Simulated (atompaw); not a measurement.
Logarithmic derivatives: Cl (Z = 17), PAW (atompaw)

* Element: Cl (Z = 17)
* Generator: atompaw 4.2.0.5
* Type: PAW
* Functional: PBE
* Relativity: non-relativistic
* Frozen core: [Ne]
* Valence charge: 7
* Reference configuration: 3s1.5 3p5.5
* Partial waves: 3s (bound): rc 1.58 bohr; 3s channel at -0.6 Ry: rc 1.20 bohr; 3p (bound): rc 1.58 bohr; 3p channel at 1.05 Ry: rc 1.58 bohr; 3d channel at 0.5 Ry: rc 1.58 bohr; 3d channel at 3.15 Ry: rc 1.58 bohr
* Local potential: vpsmatchnc scheme with l = 3 at 1 Ry, radius 1.48 bohr
* Core correction: smooth core density matched at 0.84 bohr
* Augmentation charge: besselshape compensation charge, radius 1.54 bohr; PAW radius 1.58 bohr; waves and projectors: custom polynom2 7 10 vanderbiltortho

The phase is arctan(r·u′/u) with u = r·R(r), unwrapped; energies in Ry, scanned from -4 to 5 Ry. A pole is an energy at which the radial function vanishes at the test radius. The pseudo phase is shifted by a multiple of π to meet the all-electron one at the reference energy, and phase errors are pseudo minus all-electron; the curves can meet again beyond the range given. Levels narrower than the energy grid can be missing from the lists of poles.

| channel | radius (bohr) | reference energy (Ry) | poles, all-electron | poles, pseudo | unbroken range about the reference energy with phases within 0.05 rad | phase error 1 Ry above the reference energy (rad) |
| --- | --- | --- | --- | --- | --- | --- |
| s | 1.59 | -1.53 | 2.25 | 2.20 | below 4.0 | +0.000 |
| p | 1.59 | -0.65 | 3.50 | 3.50 | the whole range | -0.000 |
| d | 1.59 | 0.50 | 4.51 | 4.51 | the whole range | -0.000 |

Phases in the s channel:

```csv
E (Ry),all-electron,pseudo
-4.00,0.996,0.995
-3.76,0.944,0.943
-3.52,0.879,0.878
-3.28,0.797,0.796
-3.04,0.692,0.691
-2.80,0.555,0.554
-2.56,0.377,0.377
-2.32,0.154,0.153
-2.08,-0.106,-0.106
-1.84,-0.373,-0.374
-1.60,-0.614,-0.614
-1.36,-0.811,-0.811
-1.12,-0.964,-0.964
-0.88,-1.082,-1.082
-0.64,-1.173,-1.173
-0.40,-1.245,-1.245
-0.16,-1.303,-1.303
0.08,-1.350,-1.350
0.32,-1.390,-1.390
0.56,-1.424,-1.424
0.80,-1.452,-1.453
1.04,-1.478,-1.478
1.28,-1.500,-1.501
1.52,-1.520,-1.521
1.76,-1.538,-1.540
2.00,-1.555,-1.557
2.24,-1.570,-1.574
2.48,-1.585,-1.589
2.72,-1.598,-1.604
2.96,-1.611,-1.620
3.20,-1.623,-1.635
3.44,-1.635,-1.653
3.68,-1.646,-1.672
3.92,-1.657,-1.698
4.16,-1.669,-1.737
4.40,-1.679,-1.820
4.64,-1.690,-2.253
4.88,-1.702,-4.447
```

The atompaw run behind this took 0.81 s of wall time on one thread (processor not recorded).
